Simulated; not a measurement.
`CC[TeH]` + `C=N[SiH2]NC` → `CC[Te]C` + `C=N[SiH2]N`  (redistribution)

Computed with an electronic-structure code on PBE0-D4/def2-TZVP structures; ΔE is electronic, products minus reactants. CBS: MP2 limit from def2 TZ/QZ plus the TZ coupled-cluster correction, frozen cores. Functionals use def2-TZVPP. B3LYP here is the variant with VWN-RPA as its local correlation; programs differ in this. Elements past krypton have def2 core potentials. For Te outer-core shells are correlated without core-valence functions, which leaves a few kJ/mol of doubt a bond. Each species was taken in one conformer, which may not be the lowest.

```
             level  ΔE (kJ/mol)
             B3LYP        -43.2
CCSD(T)/def2-TZVPP        -46.0
```

What does CCSD(T)/CBS give? (An estimate is asked.)

The program gave: -51.9 kJ/mol. The listed levels differ from it by 8.7, 5.9 kJ/mol.

Largest T1 diagnostic among the species: 0.012.

In def2-TZVPP, CCSD(T) changes the Hartree–Fock value by −8.8 kJ/mol (the triples alone add −1.9 kJ/mol) and MP2 changes it by −16.0 kJ/mol.

CCSD(T)/CBS has its own doubt, a few kJ/mol and more with outer-core shells, so smaller differences from it don't rank the levels.

Wall-clock times of runs on species here (9 to 13 atoms): PBE0-D4/def2-TZVPP single point (4 runs), 2.3 to 3.2 s each; CCSD(T)/def2-TZVPP single point (4 runs), 62 s to 3.1 min each. They ran on 2 to 4 threads of Arm Neoverse V2 or Intel Xeon Platinum 8488C (where recorded). Some hosts were shared with other jobs. The program was a development build.
